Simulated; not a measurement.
Results of a calculation; reference values are marked as such.
All-electron atom: Ce3+ in [Xe] 4f1. Code: a radial shooting solver on a logarithmic mesh with Libxc functionals. Model: Dirac Kohn-Sham, PBE, spin-unpolarised, spherical densities, point nucleus; open shells fill j = l - 1/2 first.

Radial electron density D(r) = 4 pi r^2 rho(r):

r (bohr),D(r) (e/bohr)
0.0009916,2.766
0.001312,4.426
0.001736,6.996
0.002297,10.88
0.003039,16.58
0.003989,24.31
0.005278,34.77
0.006984,47.41
0.009241,60.78
0.01223,72.01
0.01605,77.50
0.02123,75.77
0.0281,69.87
0.03717,69.01
0.04919,80.45
0.06456,96.23
0.08542,97.73
0.113,81.06
0.1495,73.90
0.1963,84.90
0.2597,76.85
0.3436,43.28
0.4547,31.32
0.6016,36.54
0.7897,26.25
1.045,12.76
1.382,8.581
1.829,5.532
2.42,1.904
3.177,0.3187
4.203,0.01987
5.561,0.0003732

D(r) has 4 maxima, at r = 0.0172, 0.0758, 0.214, 0.592 bohr, and minima at 0.0332, 0.141, 0.433 bohr, inside which lie 2.01, 11.23, 28.97 electrons.

The calculation behind this took 0.15 s of wall time on one thread (processor not recorded).
